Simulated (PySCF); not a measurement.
These are ωB97X-D3(BJ)/def2-TZVP // B3LYP-D3(BJ)/def2-TZVP (PySCF 2.14.0) values and carry that method's errors.

```python
import json, numpy as np
from pyscf import gto, dft
from fastk import lowrank_exchange
atoms = """
Ge     0.000765    -0.001976     0.361787
H     -1.109323    -0.957784    -0.123481
H     -0.275756     1.440337    -0.112155
H      1.384316    -0.480577    -0.126150
"""
def scf(charge, spin, dm0=None):
    mol = gto.M(atom=atoms, basis='def2-tzvp', ecp={}, charge=charge, spin=spin, verbose=4, max_memory=5040)
    mf = dft.KS(mol, xc='wb97x-d3bj').density_fit(auxbasis="def2-universal-jkfit")
    mf.grids.level = 3
    mf.conv_tol = 1e-8
    mf.max_cycle = 60
    mf.kernel(dm0)
    if not mf.converged:
        mf = mf.newton().run(mf.mo_coeff, mf.mo_occ).undo_soscf()
    return mf
mf = scf(0, 1)
lowrank_exchange(mf)  # same exchange matrices as the stock routine, built faster for response steps
mo, _, stable, _ = mf.stability(return_status=True)
if not stable:
    mf.kernel(mf.make_rdm1(mo, mf.mo_occ))
e, occ = np.ravel(mf.mo_energy), np.ravel(mf.mo_occ)
ev = 27.211386245988
occupied, empty = np.sort(e[occ > 0]) * ev, np.sort(e[occ == 0]) * ev
print("highest occupied levels (eV):", np.round(occupied[-6:], 3))
print("lowest empty levels (eV):", np.round(empty[:6], 3))
res = dict(converged=bool(mf.converged), energy=mf.e_tot, dispersion=float(mf.get_dispersion()) if mf.do_disp() else 0.0, nlc=bool(mf.do_nlc()), nao=mf.mol.nao, cycles=mf.cycles,
           occupied=occupied[-8:].tolist(), empty=empty[:8].tolist(), dipole=mf.dip_moment().tolist(), s2=float(mf.spin_square()[0]),
           mulliken=mf.mulliken_pop(verbose=3)[1].tolist(), meta_lowdin=mf.mulliken_meta(verbose=3)[1].tolist())
res["spin_pop"] = mf.mulliken_spin_pop(verbose=3)[1].tolist()
json.dump(res, open("result.json", "w"))
```

Output (fastk is a local helper that only speeds up exchange builds; the second block of atomic charges is the meta-Löwdin one):

```
nuclear repulsion = 33.5453427982096
number of shells = 28
number of NR pGTOs = 124
number of NR cGTOs = 66
basis = def2-tzvp
ecp = {}

******** <class 'pyscf.df.df_jk.DFUKS'> ********
method = DFUKS
initial guess = minao
damping factor = 0
level_shift factor = 0
DIIS = <class 'pyscf.scf.diis.CDIIS'>
diis_start_cycle = 1
diis_space = 8
diis_damp = 0
SCF conv_tol = 1e-08
SCF conv_tol_grad = None
SCF max_cycles = 60
direct_scf = False
number electrons alpha = 18  beta = 17
XC library pyscf.dft.libxc version 7.1.2
    S. Lehtola, C. Steigemann, M. J. T. Oliveira, and M. A. L. Marques,  SoftwareX 7, 1–5 (2018)
XC functionals = wb97x-d3bj
    N. Mardirossian and M. Head-Gordon,  Phys. Chem. Chem. Phys. 16, 9904–9924 (2014)
radial grids:
    Treutler-Ahlrichs [JCP 102, 346 (1995); DOI:10.1063/1.469408] (M4) radial grids

becke partition: Becke, JCP 88, 2547 (1988); DOI:10.1063/1.454033
grids dens level: 3
symmetrized grids: False
small_rho_cutoff = 0
tot grids = 50064
******** <class 'pyscf.df.df.DF'> ********
auxbasis = def2-universal-jkfit
Create RSH-DF object <pyscf.df.df.DF object at 0x1014dc28ea90> for omega=0.3
******** <class 'pyscf.df.df.DF'> ********
auxbasis = auxmol.basis = def2-universal-jkfit
Calc dispersion correction with DFTD3.
Parameters: xc=wb97x, version=d3bj, atm=False
init E= -2077.8373384753
  alpha nocc = 18  HOMO = -0.153277553136705  LUMO = 0.0711920139176563
  beta  nocc = 17  HOMO = -0.388278538091193  LUMO = -0.153277553136705

WARN: HOMO -0.153277553136705 >= LUMO -0.153277553136705

cycle= 1 E= -2078.67466006771  delta_E= -0.837  |g|= 0.405  |ddm|= 1.05
  alpha nocc = 18  HOMO = -0.33279079839791  LUMO = 0.0959252225019576
  beta  nocc = 17  HOMO = -0.464583896970763  LUMO = -0.0640167439145554
  HOMO = -0.332790798398  LUMO = -0.0640167439146  gap/eV = 7.31371
cycle= 2 E= -2078.68059607093  delta_E= -0.00594  |g|= 0.41  |ddm|= 0.336
  alpha nocc = 18  HOMO = -0.314270446869484  LUMO = 0.108029562268182
  beta  nocc = 17  HOMO = -0.450103161885053  LUMO = -0.0426263712210675
  HOMO = -0.314270446869  LUMO = -0.0426263712211  gap/eV = 7.39181
cycle= 3 E= -2078.70211793965  delta_E= -0.0215  |g|= 0.0126  |ddm|= 0.14
  alpha nocc = 18  HOMO = -0.310678890862071  LUMO = 0.112729975242889
  beta  nocc = 17  HOMO = -0.445353959612681  LUMO = -0.0336715579020144
  HOMO = -0.310678890862  LUMO = -0.033671557902  gap/eV = 7.53775
cycle= 4 E= -2078.70237678627  delta_E= -0.000259  |g|= 0.00477  |ddm|= 0.0338
  alpha nocc = 18  HOMO = -0.312698085001794  LUMO = 0.112326099638706
  beta  nocc = 17  HOMO = -0.446443398821005  LUMO = -0.0343960959724461
  HOMO = -0.312698085002  LUMO = -0.0343960959724  gap/eV = 7.57298
cycle= 5 E= -2078.70240127625  delta_E= -2.45e-05  |g|= 0.00114  |ddm|= 0.012
  alpha nocc = 18  HOMO = -0.31278468643253  LUMO = 0.112264322316972
  beta  nocc = 17  HOMO = -0.446585071524086  LUMO = -0.0341670556056197
  HOMO = -0.312784686433  LUMO = -0.0341670556056  gap/eV = 7.58157
cycle= 6 E= -2078.70240377263  delta_E= -2.5e-06  |g|= 0.000283  |ddm|= 0.00404
  alpha nocc = 18  HOMO = -0.312824701397312  LUMO = 0.112266240619779
  beta  nocc = 17  HOMO = -0.446595374125742  LUMO = -0.0341433567545995
  HOMO = -0.312824701397  LUMO = -0.0341433567546  gap/eV = 7.58331
cycle= 7 E= -2078.70240396563  delta_E= -1.93e-07  |g|= 7.62e-05  |ddm|= 0.00103
  alpha nocc = 18  HOMO = -0.312812939080807  LUMO = 0.112258424424899
  beta  nocc = 17  HOMO = -0.446608828735335  LUMO = -0.0341374544209208
  HOMO = -0.312812939081  LUMO = -0.0341374544209  gap/eV = 7.58315
cycle= 8 E= -2078.70240397987  delta_E= -1.42e-08  |g|= 2.47e-05  |ddm|= 0.000223
  alpha nocc = 18  HOMO = -0.312812948790188  LUMO = 0.112260012186427
  beta  nocc = 17  HOMO = -0.446610599841283  LUMO = -0.0341402624202045
  HOMO = -0.31281294879  LUMO = -0.0341402624202  gap/eV = 7.58307
cycle= 9 E= -2078.70240398141  delta_E= -1.54e-09  |g|= 6.16e-06  |ddm|= 8.35e-05
  alpha nocc = 18  HOMO = -0.312813159025797  LUMO = 0.112259829700657
  beta  nocc = 17  HOMO = -0.446611467193653  LUMO = -0.0341404855836673
  HOMO = -0.312813159026  LUMO = -0.0341404855837  gap/eV = 7.58307
Extra cycle  E= -2078.70240398149  delta_E= -8.28e-11  |g|= 3.18e-06  |ddm|= 1.45e-05
converged SCF energy = -2078.70240398149  <S^2> = 0.75135891  2S+1 = 2.0013584
uhf_internal: lowest eigs of H = [0.35800504 0.35800641 0.41561492]
<class 'pyscf.df.df_jk.DFUKS'> wavefunction is stable in the internal stability analysis
highest occupied levels (eV): [-17.815 -12.373 -12.373 -12.153 -12.153  -8.512]
lowest empty levels (eV): [-0.929  2.922  3.055  3.369  3.369  3.651]
Calc dispersion correction with DFTD3.
Parameters: xc=wb97x, version=d3bj, atm=False
Dipole moment(X, Y, Z, Debye):  0.00013, -0.00035,  0.06322
 ** Mulliken atomic charges   ( Nelec_alpha | Nelec_beta ) **
charge of  0Ge =     -0.03496  (    16.47014     15.56482 )
charge of  1H =      0.01165  (     0.50995      0.47839 )
charge of  2H =      0.01165  (     0.50995      0.47839 )
charge of  3H =      0.01165  (     0.50995      0.47839 )
 ** Mulliken pop alpha/beta on meta-lowdin orthogonal AOs **
 ** Mulliken atomic charges   ( Nelec_alpha | Nelec_beta ) **
charge of  0Ge =      0.15473  (    16.39449     15.45077 )
charge of  1H =     -0.05158  (     0.53517      0.51641 )
charge of  2H =     -0.05158  (     0.53517      0.51641 )
charge of  3H =     -0.05158  (     0.53517      0.51641 )
 ** Mulliken Spin Density (per atom)  **
spin density of  0 Ge =      0.90531
spin density of  1 H =      0.03156
spin density of  2 H =      0.03156
spin density of  3 H =      0.03156
```

Cost: roughly 19 core-seconds.
